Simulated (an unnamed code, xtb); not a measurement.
**C4H5FN2: 9 structures ranked**

9 gas-phase structures of C4H5FN2, from a drawn sample of its isomers (lower ones may exist). Each was relaxed with GFN2-xTB:

A. `Cn1nccc1F`, a singlet
B. `Cc1n[nH]cc1F`, a singlet
C. `Cn1cc(F)cn1`, a singlet
D. `FCC1=NCC=N1`, a singlet
E. `Cc1cnc(F)[nH]1`, a singlet
F. `Cc1cn[nH]c1F`, a singlet
G. `Cc1cc(F)[nH]n1`, a singlet
H. `FCc1c[nH]cn1`, a singlet
I. `Cn1ccc(F)n1`, a singlet

**Question.** Estimate their order in r2SCAN-D4/def2-SVP//GFN2-xTB energy at these geometries, lowest first.

**Answer.** Calculated order at r2SCAN-D4/def2-SVP//GFN2-xTB: E (0.0), H (23.3), G (62.4), I (68.6), B (69.2), F (69.4), A (80.8), C (94.6), D (119.2) kJ/mol. Less than 1 kcal/mol parts I and B; B and F, so the order within those pairs means little.

Energies above the lowest of each column, in kJ/mol; the last columns are at r2SCAN-D4/def2-SVP geometries and were run for some of them only (a dash: not run or not comparable):

```json
{"structure": "E", "GFN2-xTB": "0.0", "HF/STO-3G": "0.0", "r2SCAN-D4/def2-SVP//GFN2-xTB": "0.0", "r2SCAN-D4/def2-SVP": "0.0", "CCSD(T)/def2-SVP + ΔMP2/def2-TZVPP": "0.0"}
{"structure": "H", "GFN2-xTB": "24.2", "HF/STO-3G": "46.9", "r2SCAN-D4/def2-SVP//GFN2-xTB": "23.3", "r2SCAN-D4/def2-SVP": "22.4", "CCSD(T)/def2-SVP + ΔMP2/def2-TZVPP": "7.0"}
{"structure": "G", "GFN2-xTB": "61.4", "HF/STO-3G": "43.6", "r2SCAN-D4/def2-SVP//GFN2-xTB": "62.4", "r2SCAN-D4/def2-SVP": "59.5", "CCSD(T)/def2-SVP + ΔMP2/def2-TZVPP": "–"}
{"structure": "I", "GFN2-xTB": "48.6", "HF/STO-3G": "51.8", "r2SCAN-D4/def2-SVP//GFN2-xTB": "68.6", "r2SCAN-D4/def2-SVP": "68.6", "CCSD(T)/def2-SVP + ΔMP2/def2-TZVPP": "–"}
{"structure": "B", "GFN2-xTB": "66.8", "HF/STO-3G": "55.0", "r2SCAN-D4/def2-SVP//GFN2-xTB": "69.2", "r2SCAN-D4/def2-SVP": "69.5", "CCSD(T)/def2-SVP + ΔMP2/def2-TZVPP": "–"}
{"structure": "F", "GFN2-xTB": "65.8", "HF/STO-3G": "48.3", "r2SCAN-D4/def2-SVP//GFN2-xTB": "69.4", "r2SCAN-D4/def2-SVP": "–", "CCSD(T)/def2-SVP + ΔMP2/def2-TZVPP": "–"}
{"structure": "A", "GFN2-xTB": "54.6", "HF/STO-3G": "52.5", "r2SCAN-D4/def2-SVP//GFN2-xTB": "80.8", "r2SCAN-D4/def2-SVP": "–", "CCSD(T)/def2-SVP + ΔMP2/def2-TZVPP": "–"}
{"structure": "C", "GFN2-xTB": "58.7", "HF/STO-3G": "66.7", "r2SCAN-D4/def2-SVP//GFN2-xTB": "94.6", "r2SCAN-D4/def2-SVP": "–", "CCSD(T)/def2-SVP + ΔMP2/def2-TZVPP": "–"}
{"structure": "D", "GFN2-xTB": "114.9", "HF/STO-3G": "88.0", "r2SCAN-D4/def2-SVP//GFN2-xTB": "119.2", "r2SCAN-D4/def2-SVP": "–", "CCSD(T)/def2-SVP + ΔMP2/def2-TZVPP": "–"}
```

Every level run on E puts it lowest or level with the lowest. Some further structures that were screened fall inside this span and aren't listed. Flexible structures stand in one conformer each, not always the lowest. Frequencies (GFN2-xTB) were run for E, H alone. ΔMP2 is the change of the MP2 energy from the smaller to the larger basis.

Over these structures GFN2-xTB departs from r2SCAN-D4/def2-SVP//GFN2-xTB by 11.4 kJ/mol on average once a common shift is removed. The r2SCAN-D4/def2-SVP//GFN2-xTB energy: about 3 s on a shared host (unnamed code).

Hardware for the timed runs behind this: 2 threads of Intel Xeon at 2.7 GHz. The machines were shared with other jobs. The unnamed code was a development build.
